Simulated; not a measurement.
All-electron atom: Ds in [Rn] 5f14 6d9 7s1 (a chosen configuration; the ground configuration is not known). All-electron calculation, scalar-relativistic Kohn-Sham, LDA (Slater exchange, VWN5 correlation), spin-polarised, spherical densities, finite nucleus; open shells are filled with parallel spins first (spin-orbit coupling, left out, can overturn this in heavy ions); Fermi nuclear charge, rms radius 6.05 fm (estimated from 0.836 A^(1/3) + 0.57 fm); hard spherical wall at 7 bohr. Program: a radial shooting solver on a logarithmic mesh with Libxc functionals.

Unscreened Slater integrals over Kohn-Sham orbitals (eV). They are taken over the spin-up orbitals. Empty in this configuration: 7p.

F0(6d,6d): 12.797
F2(6d,6d): 6.6153
F4(6d,6d): 4.3592
F0(6d,7s): 10.553
G2(6d,7s): 3.9013
F0(6d,6p): 15.169
F2(6d,6p): 7.0990
G1(6d,6p): 7.7575
G3(6d,6p): 4.8550
F0(6d,5f): 16.383
F2(6d,5f): 4.5644
F4(6d,5f): 2.2191
G1(6d,5f): 1.5553
G3(6d,5f): 1.3730
G5(6d,5f): 1.1002
F0(6d,7p): 8.0450
F2(6d,7p): 2.8714
G1(6d,7p): 1.7363
G3(6d,7p): 1.2652
F0(7s,7s): 9.4187
F0(7s,6p): 11.558
G1(7s,6p): 1.2340
F0(7s,5f): 12.075
G3(7s,5f): 0.46453
F0(7s,7p): 7.6363
G1(7s,7p): 3.9928
F0(6p,6p): 19.899
F2(6p,6p): 10.883
F0(6p,5f): 23.348
F2(6p,5f): 9.4580
G2(6p,5f): 4.6740
G4(6p,5f): 3.6994
F0(6p,7p): 8.4070
F2(6p,7p): 1.7531
G0(6p,7p): 0.25914
G2(6p,7p): 0.35525
F0(5f,5f): 32.649
F2(5f,5f): 16.602
F4(5f,5f): 11.052
F6(5f,5f): 8.2067
F0(5f,7p): 8.6192
F2(5f,7p): 0.99195
G2(5f,7p): 0.21219
G4(5f,7p): 0.19073
F0(7p,7p): 6.7817
F2(7p,7p): 3.8563

Derived for the open shells (J is the average intra-shell exchange parameter used in DFT+U). 6d: Racah B = F2/49 - 5 F4/441 = 0.08558 eV, C = 35 F4/441 = 0.3460 eV, C/B = 4.04, F4/F2 = 0.659, J = (F2 + F4)/14 = 0.7839 eV.

Cost: the run behind this took 0.46 s of wall time on one thread (processor not recorded).
